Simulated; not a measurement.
Values are calculated unless marked as measured or tabulated.
Species: Pa XI. Configuration: [Hg] 6p1 (the NIST ground configuration).

Code: a radial shooting solver on a logarithmic mesh with Libxc functionals. Model: non-relativistic Kohn-Sham, PBE, spin-polarised, spherical densities, point nucleus; open shells are filled with parallel spins first (spin-orbit coupling, left out, can overturn this in heavy ions); relativity is left out, which matters for an element this heavy.

Energy parts (hartree):
| part | energy |
|---|---|
| total | -24988.1397 |
| kinetic | 24983.3523 |
| electron-nucleus | -58864.1281 |
| Hartree | 9315.1339 |
| exchange-correlation | -422.4977 |

Orbitals (lengths in bohr, moments of r in powers of bohr; r(max) is where P^2 peaks):
| orbital | occ. | eigenvalue (hartree) | r(max) | <r^2> | <r^4> | <1/r> |
|---|---|---|---|---|---|---|
| 1s up | 1 | -3613.676 | 0.01103 | 0.0003689 | 3.426e-07 | 90.44 |
| 1s down | 1 | -3613.674 | 0.01103 | 0.0003689 | 3.426e-07 | 90.44 |
| 2s up | 1 | -629.3119 | 0.05972 | 0.005671 | 0.00005373 | 21.43 |
| 2s down | 1 | -629.3110 | 0.05972 | 0.005671 | 0.00005373 | 21.43 |
| 2p up | 3 | -608.7514 | 0.04623 | 0.004165 | 0.00003333 | 21.48 |
| 2p down | 3 | -608.7498 | 0.04623 | 0.004165 | 0.00003333 | 21.48 |
| 3s up | 1 | -161.6796 | 0.1616 | 0.03424 | 0.001736 | 8.429 |
| 3s down | 1 | -161.6784 | 0.1616 | 0.03424 | 0.001736 | 8.429 |
| 3p up | 3 | -151.6565 | 0.1514 | 0.03126 | 0.001508 | 8.393 |
| 3p down | 3 | -151.6551 | 0.1514 | 0.03126 | 0.001508 | 8.393 |
| 3d up | 5 | -132.9347 | 0.1181 | 0.02368 | 0.0009654 | 8.342 |
| 3d down | 5 | -132.9333 | 0.1181 | 0.02368 | 0.0009654 | 8.342 |
| 4s up | 1 | -44.21466 | 0.3529 | 0.1546 | 0.03391 | 3.807 |
| 4s down | 1 | -44.21245 | 0.3529 | 0.1546 | 0.03391 | 3.807 |
| 4p up | 3 | -39.61239 | 0.3497 | 0.1554 | 0.03500 | 3.730 |
| 4p down | 3 | -39.61002 | 0.3497 | 0.1554 | 0.03499 | 3.730 |
| 4d up | 5 | -31.04211 | 0.3374 | 0.1549 | 0.03673 | 3.577 |
| 4d down | 5 | -31.03963 | 0.3374 | 0.1549 | 0.03672 | 3.577 |
| 4f up | 7 | -19.20091 | 0.2873 | 0.1476 | 0.03855 | 3.335 |
| 4f down | 7 | -19.19843 | 0.2873 | 0.1475 | 0.03853 | 3.335 |
| 5s up | 1 | -13.44407 | 0.7279 | 0.6519 | 0.5902 | 1.768 |
| 5s down | 1 | -13.43762 | 0.7280 | 0.6514 | 0.5888 | 1.768 |
| 5p up | 3 | -11.66783 | 0.7507 | 0.7096 | 0.7096 | 1.682 |
| 5p down | 3 | -11.66075 | 0.7508 | 0.7086 | 0.7070 | 1.683 |
| 5d up | 5 | -8.55844 | 0.8070 | 0.8709 | 1.109 | 1.496 |
| 5d down | 5 | -8.54837 | 0.8069 | 0.8678 | 1.099 | 1.498 |
| 6s up | 1 | -5.56512 | 1.464 | 2.523 | 8.568 | 0.8670 |
| 6s down | 1 | -5.51647 | 1.460 | 2.521 | 8.567 | 0.8687 |
| 6p up | 1 | -4.93761 | 1.555 | 2.865 | 11.10 | 0.8120 |
| 6p down | 0 | -4.88799 | 1.552 | 2.868 | 11.14 | 0.8122 |

The highest occupied level is 6p up at -134.36 eV. The density falls to 0.001 e/bohr^3 at r = 2.82 bohr. For comparison, the ionisation energy in NIST's Atomic Spectra Database is 153 eV (theoretical). In exact Kohn-Sham theory the highest level is minus the ionisation energy, but local and semilocal functionals leave it too shallow, through self-interaction and a potential that decays too fast; potentials with the right tail come closer. Spin moment in Bohr magnetons: 1. The spin density at the nucleus is -0.8723 e/bohr^3 (1s -0.1599, 2s 0.0233, 3s 0.0405, 4s -0.0070, 5s -0.0604, 6s -0.7089). Summed over all electrons, <r^2> = 27.55 bohr^2, which gives a Langevin (diamagnetic) susceptibility term of -21.8 x 10^-6 cm^3/mol.

Time and hardware: the run behind this took 0.25 s of wall time on one thread (processor not recorded).
